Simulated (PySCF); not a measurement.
# How the electrostatic solvation energy scales with the dielectric constant

System: C$_{5}$H$_{6}$N (SMILES c1cc[nH+]cc1), charge +1, singlet, geometry from GFN2-xTB. Level: PySCF with PBE/6-31G. Sums are taken with unrounded values, so a last digit can differ.

IEF-PCM at a fixed geometry gives E(solvent) - E(gas) = -58.29 kcal/mol in water (ε = 78.3553). Other solvents: dimethylsulfoxide (ε = 46.826), tetrahydrofuran (ε = 7.4257).

Q: Estimate the other solvents by scaling with f(ε) = 1 - 1/ε (Born, for a charge).

A: f = 0.9872 for water; each estimate is -58.29 × f(ε)/0.9872.
| solvent | f(ε) | estimate (kcal/mol) | IEF-PCM run (kcal/mol) |
|---|---|---|---|
| dimethylsulfoxide | 0.9786 | -57.79 | -57.77 |
| tetrahydrofuran | 0.8653 | -51.10 | -50.94 |
A sphere with this energy has the Born radius q²f/(2|ΔE|) = 2.81 Å. Cavity and dispersion terms are in neither column.
